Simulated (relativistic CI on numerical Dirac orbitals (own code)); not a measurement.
Es⁸²⁺: q coefficients and field-shift factors

Computed by Dirac-Coulomb-Breit CI, orbitals from a KLI potential per configuration, derivatives by finite differences, unscaled Slater integrals, QED left out (own radial code, finite nucleus).

CI space (outside the closed core [Ne]): 3s2 3p5, 3s2 3p4 3d, 3s 3p6, 3s 3p5 3d, 3s 3p4 3d2, 3p6 3d, 3p5 3d2, 3p4 3d3. Double excitations out of closed p, d and f shells are left out; levels of such configurations are missing from the list, as are those of other unlisted configurations, and high levels can miss mixing partners.

With x = (α/α₀)² − 1 an excitation energy changes as ω = ω₀ + qx; K = 2q/ω₀ is the relative enhancement. Terms are leading LS components, so labels can repeat. The field-shift factor is F = δν/δ⟨r²⟩ for the transition from the lowest level.

Lowest level 3s2 3p5 2P°_3/2.

```tsv
Level	ω₀ (cm⁻¹)	q (cm⁻¹)	K	F (GHz/fm²)
3s2 3p4 3d 2D_3/2	2778603	320600	0.231	167
3s2 3p4 3d 4D_5/2	2860544	319900	0.224	174
3s2 3p4 3d 4P_1/2	2870893	329100	0.229	138
3s2 3p4 3d 2F_7/2	2875498	292600	0.204	179
3s2 3p4 3d 2D_3/2	3135516	332800	0.212	191
3s2 3p4 3d 2F_7/2	5231308	2.853e+06	1.09	446
3s2 3p4 3d 4F_9/2	5250179	2.84e+06	1.08	466
3s2 3p4 3d 2P_1/2	5366965	2.893e+06	1.08	327
3s2 3p4 3d 2D_5/2	5605575	2.884e+06	1.03	456
3s2 3p4 3d 2P_3/2	5693746	2.895e+06	1.02	460
3s2 3p4 3d 2D_5/2	5746867	2.897e+06	1.01	427
3s2 3p5 2P°_1/2	12038952	1.809e+07	3.01	-13700
3s 3p6 2S_1/2	14536949	1.873e+07	2.58	-54600
3s2 3p4 3d 4D_1/2	14709023	1.853e+07	2.52	-28600
3s2 3p4 3d 4F_3/2	14795231	1.836e+07	2.48	-13400
3s2 3p4 3d 4F_5/2	14867788	1.835e+07	2.47	-13400
3s2 3p4 3d 2G_7/2	14874309	1.832e+07	2.46	-13400
3s2 3p4 3d 2D_5/2	15272341	1.845e+07	2.42	-13500
3s2 3p4 3d 2P_3/2	15321367	1.847e+07	2.41	-13500
3s2 3p4 3d 2P_1/2	15494188	1.873e+07	2.42	-37100
3s2 3p4 3d 4D_7/2	17173485	2.093e+07	2.44	-13200
3s2 3p4 3d 2P_3/2	17283194	2.094e+07	2.42	-13200
3s2 3p4 3d 2G_9/2	17316843	2.09e+07	2.41	-13200
```

At this charge energies of transitions that change n are usually good to better than 1 %, and those within a shell (Δn = 0) to a few per cent.
